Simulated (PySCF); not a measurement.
A species of formula C5H12Si has this rotational fingerprint, computed with PBE0-D3(BJ)/def2-SVP geometry optimisation, gas phase in PySCF:

- Rotational constants: A = 7044, B = 1428, C = 1364 MHz
- Dipole components: |μa| = 1.01 D, |μb| = 0.00 D, |μc| = 0.47 D
- Inertial defect: -55.30 u·Å²
- κ: -0.98

Question: Which candidate fits, each taken in the one conformer that was computed?
A. `[CH3:1][C@H:2]1[CH2:3][C@@H:4]([SiH3:5])[CH2:6]1` with C1–C2–C3–C4 142°, C2–C3–C4–Si5 -141°, C3–C4–C6–C2 19°, C1–C2–C6–C4 -142°
B. `[CH2:1]1[CH2:2][CH2:3][SiH2:4][CH2:5][CH2:6]1` with C6–C1–C2–C3 -64°, C1–C2–C3–Si4 55°, C2–C3–Si4–C5 -45°, C3–Si4–C5–C6 45°
C. `[CH3:1]/[CH:2]=[C:3](/[CH3:4])[CH2:5][SiH3:6]` with C2–C3–C5–Si6 88°
D. `[CH3:1][C@H:2]1[CH2:3][Si@@H:4]([CH3:5])[CH2:6]1` with C1–C2–C3–Si4 149°, C2–C3–Si4–C5 -137°, C3–Si4–C6–C2 19°, C1–C2–C6–Si4 -149°
E. `[CH3:1][CH2:2][C@@H:3]1[CH2:4][CH2:5][SiH2:6]1` with C1–C2–C3–C4 -63°, C2–C3–C4–C5 -150°, C3–C4–C5–Si6 24°, C4–C5–Si6–C3 -19°, C2–C3–Si6–C5 140°
F. `[CH2:1]=[CH:2][CH2:3][CH2:4][CH2:5][SiH3:6]` with C1–C2–C3–C4 121°, C2–C3–C4–C5 179°, C3–C4–C5–Si6 178°

Answer: A. It is C[C@H]1C[C@@H]([SiH3])C1, a near-prolate asymmetric top, point group Cs. The candidates at the same level (rigid rotor, commonest isotopes):

```
                  SMILES  A (MHz)  B (MHz)  C (MHz)  μa (D)  μb (D)  μc (D)  Δ (u·Å²)  point group                        rotor
    C[C@H]1C[Si@@H](C)C1     6392     1649     1538    0.24    0.00    0.51    -56.85           Cs  near-prolate asymmetric top
      CC[C@@H]1CC[SiH2]1     5548     1760     1445    0.27    0.33    0.20    -28.41           C1               asymmetric top
        C/C=C(/C)C[SiH3]     3216     1998     1403    0.41    0.17    0.48    -49.93           C1               asymmetric top
           C1CC[SiH2]CC1     3620     2929     1816    0.77    0.00    0.29    -33.83           Cs               asymmetric top
            C=CCCC[SiH3]    11271    856.8    840.4    0.41    0.49    0.07    -33.32           C1  near-prolate asymmetric top
C[C@H]1C[C@@H]([SiH3])C1     7044     1428     1364    1.01    0.00    0.47    -55.30           Cs  near-prolate asymmetric top
```

`C[C@H]1C[Si@@H](C)C1` has B 16 % too high; `C1CC[SiH2]CC1` has B 105 % too high; `CC[C@@H]1CC[SiH2]1` has B 23 % too high; `C/C=C(/C)C[SiH3]` has A 54 % too low; `C=CCCC[SiH3]` has A 60 % too high. In the right answer the mirror of this Cs structure is the ac plane, so μb vanishes by symmetry. No structure here is proved a minimum.

Cost: 6 timed runs behind this (PBE0-D3(BJ)/def2-SVP geometry optimisation; inputs of 18 atoms) took 46 s to 2.4 min of wall time each (median 95 s), on one thread of various Arm Neoverse and Intel Xeon processors. The hosts were shared, so the times are rough.
